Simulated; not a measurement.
Problem. Coulomb parameter of the 4d shell of neutral molybdenum in the model configuration [Kr] 4d4.5 5s1.5, as a second difference U = [E(n + 0.5) + E(n - 0.5) - 2 E(n)] / (0.5)^2 with all orbitals relaxed. "Bare": the charge of the atom changes with n. "Screened": the 5s shell takes up the change at fixed total charge, which measures U(4d,4d) + U(5s,5s) - 2 U(4d,5s). All-electron calculation, scalar-relativistic Kohn-Sham, BLYP, spin-unpolarised, spherical densities, point nucleus. Program: a radial shooting solver on a logarithmic mesh with Libxc functionals. Estimate both.

Solution. U(bare) = 8.174 eV, U(screened by 5s) = 1.123 eV, against the Slater integral F0(4d,4d) = 12.939 eV with frozen orbitals. The step up makes a negative ion, whose loosely bound charge lowers the bare value.

Timing: 5 timed runs behind this needed 0.11 s of wall time each, on one thread (processor not recorded).
